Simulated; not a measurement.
Molecule: PbI, charge 0, multiplicity 2. SMILES: [Pb][I]
Structure (B3LYP-D3(BJ)/def2-TZVP minimum search):
```xyz
2

Pb     0.0000     0.0000    -1.1115
I      0.0000     0.0000     1.7197
```
Charge 0, spin multiplicity 2.

Property: vertical electron affinity (to the triplet state of charge -1; a negative value means that the extra electron is unbound and the number depends on the basis; each state is the SCF solution reached for its spin), in eV. Frozen core in correlated methods unless marked; unrestricted references for open shells; no spin-orbit coupling. The frozen core is the preceding noble-gas configuration, with the filled d and f shells of earlier blocks. Past Kr the def2 sets carry scalar-relativistic core potentials. Only the aug- sets hold the full diffuse shells that anions need, so the other rows hang on the basis. 

| level | program | vertical electron affinity (eV) |
|---|---|---|
| HF/def2-SVPD | unnamed code | 1.18 |
| HF/def2-TZVPPD | unnamed code | 1.20 |
| SVWN5/def2-TZVPD | unnamed code | 1.59 |
| RI-MP2/def2-QZVPPD | unnamed code | 1.50 |
| SCS-MP2/def2-TZVPPD | unnamed code | 1.37 |
| CCSD/def2-TZVPPD | unnamed code | 1.46 |
